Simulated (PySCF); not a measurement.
Structure from 2D NMR

Compound of formula C5H2F4O2. Correlations simulated from computed shifts and the bond graph:

HSQC (one-bond C–H):
| δH | δC |
| --- | --- |
| 6.75 | 126.9 |
| 5.23 | 77.3 |

COSY cross peaks (H two or three bonds apart, from the bond graph; peaks can be absent where the dihedral angle is near 90°):
| δH | δH |
| --- | --- |
| 6.75 | 5.23 |

HMBC (two and three bonds, from the bond graph):
| δH | δC |
| --- | --- |
| 6.75 | 166.1, 165.1, 131.1, 77.3 |
| 5.23 | 166.1, 165.1, 131.1, 126.9 |

Carbons without hydrogens: δ 166.1, 165.1, 131.1.

PySCF 2.14.0 with density-fitted response routines calculation with NMR shieldings at PBE0/pcSseg-1/GIAO and GFN2-xTB structure; isolated molecule, relativity neglected, single conformer, one averaged value for each set of equivalent atoms.

Chemical shifts δ = σref − σ; 1H (σref 31.72), 13C (σref 186.93) vs TMS, all at this level.

Exchangeable hydrogens are left out of these lists.

Which molecule is this?

Results:

SMILES O=C1O[C@@H](C(F)(F)F)C=C1F.

Structure with atom numbers: `[O:1]=[C:2]1[O:3][C@@H:4]([C:5]([F:6])([F:7])[F:8])[CH:9]=[C:10]1[F:11]`. Each H is labelled by its parent atom.

δC 166.1 is C2, an ester carbonyl carbon. δC 165.1 is C10, an α carbon of a C=C–C=O unit. δC 131.1 is C5, a CF3 carbon. δC 126.9 is C9, a β carbon of a C=C–C=O unit (δH 6.75). δC 77.3 is C4, an allylic sp3 CH bonded to O (δH 5.23). HMBC from δH 6.75 reaches the proton-free carbons C2, C10, C5. HMBC from δH 5.23 reaches the proton-free carbons C2, C10, C5. COSY links 6.75–5.23.

The shifts were computed for this structure.

Shifts are as computed. Against solution values, carbons near 30 ppm lie about +3 ppm off and those near 130 ppm about +5 ppm. Of 1211 compounds with measured shifts, 218 miss one by over three times the rms of a fit or turn the order of signals round; such compounds aren't used in these exercises.

The PBE0/pcSseg-1 NMR shielding run behind this (13 atoms in its input) took 37 s of wall time on one thread of Arm Neoverse V1, with a peak memory of 0.85 GiB. The host was shared with other jobs, which can slow a run.
